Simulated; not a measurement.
Born–Oppenheimer molecular dynamics of CH6O2Sn (10 atoms, charge 0, multiplicity 1). It starts at the highest image of a converged band. Of that band: Neighbouring images differ by up to 1.6 eV, so the band resolves the path poorly. A vibrational analysis at the climbing image gives one clearly imaginary mode, 1198i cm⁻¹: a first-order saddle point.

Theory: RKS B3LYP/def2-SVP.

```json
{
  "ensemble": "NVE (velocity Verlet)",
  "time step": "0.5 fs",
  "steps asked": "200",
  "starting velocities drawn for": "300 K",
  "seed": "11219"
}
```

Frames 0.5 fs apart, positions in Å.

Velocities at 85 fs (Å/ps):

```
Sn 1.99 -1.93 -1.10
H -141.66 19.01 -10.75
O -8.86 5.24 -1.68
H -15.11 3.29 -20.66
C 6.19 3.13 5.15
H -4.43 21.14 -5.24
H 9.56 -53.04 14.43
H -13.78 15.73 -23.99
O -0.58 5.14 7.46
H 6.49 18.62 22.34
```

```xyz
10
Properties=species:S:1:pos:R:3 time_fs=85 energy_less_start_eV=-1.345 T=1601
Sn -0.255 0.180 0.597
H -0.435 0.498 2.503
O 1.667 -0.211 0.206
H 1.770 -0.947 -0.457
C -0.974 1.876 -0.562
H -1.217 1.556 -1.604
H -1.912 2.210 -0.071
H -0.168 2.625 -0.714
O -0.892 -1.515 -0.306
H -1.387 -2.117 0.283
10
Properties=species:S:1:pos:R:3 time_fs=85.5 energy_less_start_eV=-1.317 T=1574
Sn -0.254 0.179 0.597
H -0.505 0.507 2.496
O 1.663 -0.208 0.205
H 1.762 -0.944 -0.466
C -0.971 1.878 -0.560
H -1.219 1.566 -1.606
H -1.907 2.184 -0.064
H -0.176 2.633 -0.725
O -0.892 -1.513 -0.302
H -1.383 -2.107 0.294
10
Properties=species:S:1:pos:R:3 time_fs=86 energy_less_start_eV=-1.290 T=1548
Sn -0.253 0.178 0.596
H -0.576 0.515 2.484
O 1.659 -0.206 0.204
H 1.753 -0.939 -0.473
C -0.968 1.879 -0.557
H -1.222 1.576 -1.606
H -1.901 2.159 -0.058
H -0.184 2.641 -0.735
O -0.893 -1.510 -0.298
H -1.379 -2.097 0.304
10
Properties=species:S:1:pos:R:3 time_fs=86.5 energy_less_start_eV=-1.266 T=1525
Sn -0.252 0.177 0.596
H -0.645 0.521 2.468
O 1.655 -0.203 0.203
H 1.744 -0.931 -0.477
C -0.965 1.880 -0.555
H -1.224 1.585 -1.605
H -1.894 2.136 -0.051
H -0.193 2.649 -0.742
O -0.893 -1.508 -0.294
H -1.375 -2.087 0.314
10
Properties=species:S:1:pos:R:3 time_fs=87 energy_less_start_eV=-1.247 T=1506
Sn -0.251 0.176 0.595
H -0.713 0.526 2.448
O 1.650 -0.201 0.202
H 1.733 -0.920 -0.478
C -0.961 1.882 -0.554
H -1.226 1.593 -1.602
H -1.888 2.115 -0.044
H -0.203 2.658 -0.748
O -0.894 -1.505 -0.290
H -1.371 -2.078 0.323
10
Properties=species:S:1:pos:R:3 time_fs=87.5 energy_less_start_eV=-1.229 T=1489
Sn -0.250 0.175 0.595
H -0.780 0.529 2.424
O 1.646 -0.199 0.201
H 1.721 -0.908 -0.478
C -0.958 1.883 -0.552
H -1.229 1.600 -1.598
H -1.882 2.096 -0.036
H -0.214 2.668 -0.751
O -0.894 -1.502 -0.286
H -1.367 -2.068 0.333
10
Properties=species:S:1:pos:R:3 time_fs=88 energy_less_start_eV=-1.211 T=1471
Sn -0.249 0.174 0.594
H -0.846 0.531 2.396
O 1.643 -0.197 0.200
H 1.709 -0.895 -0.476
C -0.955 1.883 -0.551
H -1.232 1.606 -1.593
H -1.877 2.080 -0.028
H -0.225 2.678 -0.753
O -0.895 -1.500 -0.282
H -1.364 -2.060 0.343
10
Properties=species:S:1:pos:R:3 time_fs=88.5 energy_less_start_eV=-1.190 T=1451
Sn -0.248 0.173 0.594
H -0.909 0.531 2.364
O 1.639 -0.195 0.198
H 1.697 -0.881 -0.473
C -0.952 1.884 -0.550
H -1.234 1.611 -1.586
H -1.873 2.066 -0.019
H -0.236 2.689 -0.752
O -0.896 -1.497 -0.278
H -1.361 -2.052 0.353
10
Properties=species:S:1:pos:R:3 time_fs=89 energy_less_start_eV=-1.166 T=1428
Sn -0.247 0.172 0.594
H -0.971 0.530 2.329
O 1.635 -0.192 0.197
H 1.684 -0.868 -0.471
C -0.948 1.884 -0.549
H -1.237 1.615 -1.579
H -1.870 2.055 -0.009
H -0.247 2.700 -0.749
O -0.896 -1.494 -0.274
H -1.358 -2.045 0.363
10
Properties=species:S:1:pos:R:3 time_fs=89.5 energy_less_start_eV=-1.141 T=1404
Sn -0.246 0.171 0.593
H -1.030 0.528 2.291
O 1.632 -0.190 0.196
H 1.671 -0.857 -0.470
C -0.945 1.884 -0.549
H -1.240 1.617 -1.572
H -1.868 2.046 0.002
H -0.258 2.713 -0.743
O -0.897 -1.492 -0.270
H -1.357 -2.039 0.374
10
Properties=species:S:1:pos:R:3 time_fs=90 energy_less_start_eV=-1.118 T=1382
Sn -0.245 0.171 0.593
H -1.087 0.524 2.250
O 1.628 -0.188 0.195
H 1.659 -0.849 -0.471
C -0.941 1.884 -0.549
H -1.243 1.618 -1.565
H -1.867 2.039 0.012
H -0.269 2.727 -0.736
O -0.898 -1.489 -0.266
H -1.355 -2.034 0.384
10
Properties=species:S:1:pos:R:3 time_fs=90.5 energy_less_start_eV=-1.100 T=1364
Sn -0.244 0.170 0.592
H -1.141 0.518 2.207
O 1.625 -0.185 0.195
H 1.646 -0.843 -0.475
C -0.938 1.884 -0.548
H -1.247 1.618 -1.558
H -1.865 2.035 0.023
H -0.280 2.741 -0.727
O -0.899 -1.487 -0.261
H -1.354 -2.030 0.395
```

Of the whole run (100 fs, mean temperature of the second half 1039 K): The conserved energy stayed within 0.16 meV per atom of its start (net change 0.12 meV per atom), so the integration is sound. The kinetic energy rose, since the run started high on the potential surface and went downhill. A run of 0.1 ps of so small a system gives no equilibrium averages. The orbitals stay closed-shell, which can raise the energy where a bond breaks towards radicals; this wasn't checked here.

Time of the run: 9.3 min on 2 threads of Arm Neoverse V1 (shared host), peak memory 0.21 GiB.
